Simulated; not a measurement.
Values are calculated unless marked as measured or tabulated.
All-electron atom: the rutherfordium ion Rf+ in [Rn] 5f14 6d1 7s2. Level of theory: Dirac Kohn-Sham, Slater X-alpha with alpha = 0.667, spin-unpolarised, spherical densities, point nucleus; open shells fill j = l - 1/2 first (a radial shooting solver on a logarithmic mesh with Libxc functionals).

Unscreened Slater integrals over Kohn-Sham orbitals (hartree). Large and small components are both included. Empty in this configuration: 6d5/2.

integral            value
F0(6d3/2,6d3/2)   0.37983
F2(6d3/2,6d3/2)   0.19536
F0(6d3/2,7s1/2)   0.32458
G2(6d3/2,7s1/2)   0.12683
F0(6d3/2,5f7/2)   0.48445
F2(6d3/2,5f7/2)   0.13961
G3(6d3/2,5f7/2)  0.052927
G5(6d3/2,5f7/2)  0.040076
F0(6d3/2,5f5/2)   0.48620
F2(6d3/2,5f5/2)   0.13546
G1(6d3/2,5f5/2)  0.062607
G3(6d3/2,5f5/2)  0.048682
F0(6d3/2,6d5/2)   0.36520
F2(6d3/2,6d5/2)   0.18683
G2(6d3/2,6d5/2)   0.18613
G4(6d3/2,6d5/2)   0.12152
F0(7s1/2,7s1/2)   0.29498
F0(7s1/2,5f7/2)   0.37512
G3(7s1/2,5f7/2)  0.018420
F0(7s1/2,5f5/2)   0.37602
G3(7s1/2,5f5/2)  0.017325
F0(7s1/2,6d5/2)   0.31639
G2(7s1/2,6d5/2)   0.13522
F0(5f7/2,5f7/2)   0.94788
F2(5f7/2,5f7/2)   0.47022
F4(5f7/2,5f7/2)   0.30787
F6(5f7/2,5f7/2)   0.22651
F0(5f7/2,5f5/2)   0.96249
F2(5f7/2,5f5/2)   0.47783
F4(5f7/2,5f5/2)   0.31308
G2(5f7/2,5f5/2)   0.47682
G4(5f7/2,5f5/2)   0.31254
G6(5f7/2,5f5/2)   0.23007
F0(5f7/2,6d5/2)   0.45324
F2(5f7/2,6d5/2)   0.12072
F4(5f7/2,6d5/2)  0.058644
G1(5f7/2,6d5/2)  0.054475
G3(5f7/2,6d5/2)  0.042354
G5(5f7/2,6d5/2)  0.032283
F0(5f5/2,5f5/2)   0.97775
F2(5f5/2,5f5/2)   0.48627
F4(5f5/2,5f5/2)   0.31898
F0(5f5/2,6d5/2)   0.45467
F2(5f5/2,6d5/2)   0.11687
F4(5f5/2,6d5/2)  0.055747
G1(5f5/2,6d5/2)  0.048618
G3(5f5/2,6d5/2)  0.038754
G5(5f5/2,6d5/2)  0.029789
F0(6d5/2,6d5/2)   0.35224
F2(6d5/2,6d5/2)   0.18055
F4(6d5/2,6d5/2)   0.11769

Cost: the calculation behind this took 0.32 s on one thread (processor not recorded).
